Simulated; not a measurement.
Fractional charge and spin in the 6s shell of neptunium: the spin-up occupation runs from 0 to 1 and the spin-down occupation from 0 to 1; the fullest corner is Np2+, [Xe] 4f14 5d10 5f(up 2.5, down 2.5) 6p6 6s(up 1, down 1). Calculated with a radial shooting solver on a logarithmic mesh with Libxc functionals: scalar-relativistic Kohn-Sham, r2SCAN, spin-polarised, spherical densities, finite nucleus; meta-GGA in the generalised Kohn-Sham scheme; Fermi nuclear charge, rms radius of each element as measured or else 0.836 A^(1/3) + 0.57 fm. Energy (eV) minus the two flat planes that join the four corners (they meet along the diagonal where the two added fractions sum to one electron); zero is where a piecewise linear energy would lie.

down \ up       0    0.25     0.5    0.75       1
0           0.000  -1.180  -1.570  -1.174   0.000
0.25       -1.180  -1.463  -0.967   0.301  -1.097
0.5        -1.570  -0.967   0.401  -0.902  -1.455
0.75       -1.174   0.301  -0.902  -1.360  -1.085
1           0.000  -1.097  -1.455  -1.085   0.000

Corners above the fullest one (they belong to Np3+ and the next ion): (up 1, down 0) 66.912 eV, (up 0, down 1) 66.912 eV, (up 0, down 0) 147.55 eV. With half an added electron in each spin the energy lies 0.401 eV from the planes, and with half an added electron in spin up alone -1.570 eV. The planes are only a guide here: the flat-plane condition holds for ground states with one frontier orbital, while this shell lies below other occupied shells, so the corners above the fullest one are inner-hole states and not the ground states of those ions.

Time and hardware: 15 timed runs behind this took 0.38 to 0.42 s of wall time each (median 0.41 s), on one thread (processor not recorded).
